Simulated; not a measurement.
Computed with an electronic-structure code on PBE0-D4/def2-TZVP structures; ΔE is electronic, products minus reactants. CBS: MP2 limit from def2 TZ/QZ plus the TZ coupled-cluster correction, frozen cores. Functionals use def2-TZVPP. B3LYP here is the variant with VWN-RPA as its local correlation; programs differ in this. One conformer a species, not always the lowest.

Reaction (redistribution): `COB(C)F` + `F[SiH2]C[SiH2]F` → `CB(F)[SiH2]F` + `COC[SiH2]F`

Question: Is it downhill or uphill in electronic energy at CCSD(T)/CBS, and by how much? (An estimate is asked.)

Answer: the program gave: Uphill: ΔE = +296.4 kJ/mol.

Question: What do these levels give: PBE0-D4, r2SCAN, PBE0, B3LYP, HF/def2-TZVPP, MP2/def2-TZVPP, SCS-MP2/def2-TZVPP, CCSD/def2-TZVPP, CCSD(T)/def2-TZVPP, HF/def2-QZVPP, SCS-MP2/def2-QZVPP, MP2/CBS(def2)? (Estimate.)

Answer: the program gave: PBE0-D4 284.6, r2SCAN 293.1, PBE0 284.3, B3LYP 283.3, HF/def2-TZVPP 299.6, MP2/def2-TZVPP 308.0, SCS-MP2/def2-TZVPP 299.8, CCSD/def2-TZVPP 296.1, CCSD(T)/def2-TZVPP 295.0, HF/def2-QZVPP 300.6, SCS-MP2/def2-QZVPP 301.3, MP2/CBS(def2) 309.3 kJ/mol.

Largest T1 diagnostic among the species: 0.013.

From PBE to PBE0 (25 % exact exchange), in def2-TZVPP and without D4, ΔE moves by +12.7 kJ/mol.

Wall times of runs on species here (10 to 12 atoms): PBE0-D4/def2-TZVPP single point (4 runs), 1.8 to 2.4 s each; PBE0-D4/def2-TZVP vibrational analysis (2 runs), 99 s to 2.1 min each. They ran on 4 threads of various AMD EPYC, Arm Neoverse and Intel Xeon processors. The hosts were shared, and the program was a development build.
